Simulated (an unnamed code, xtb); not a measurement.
# CBO3: where a starting geometry ends

The starting geometry of this gas-phase doublet was built from a drawn formula by distance geometry and a force field; its bonds are those of `[O]C(=O)B=O`.

```tsv
atom	x (Å)	y (Å)	z (Å)
C	-0.2742	2.0716	0.8464
B	0.3156	0.8671	-0.1305
O	-1.4751	1.8400	1.4972
O	0.3415	3.1581	0.9378
O	0.9372	-0.1419	0.0464
```

Q: Predict what it relaxes into with r2SCAN-D4/def2-SVP.

A: It keeps its bonds, and is `[O]C(=O)B=O`.

The energy falls by 0.98 eV over 8 steps:

| step | E − E(last) (eV) |
| --- | --- |
| 1 | 0.978 |
| 2 | 0.735 |
| 3 | 0.515 |
| 4 | 0.395 |
| 5 | 0.003 |
| 6 | 0.001 |
| 7 | 0.000 |
| 8 | 0.000 |

Final geometry (Å):

```
atom    x (Å)    y (Å)    z (Å)
   C  -0.2952   2.0296   0.8809
   B   0.4075   0.7761   0.2387
   O  -1.4379   1.9977   1.4041
   O   0.2249   3.1733   0.9266
   O   0.9458  -0.1818  -0.2528
```

From the same start GFN2-xTB ends elsewhere, in pieces: CO2 + BO.

The end wasn't checked by frequencies. Open shells are spin-unrestricted. Run with the unnamed code, 45 s on 1 thread of Arm Neoverse V2 (shared host).
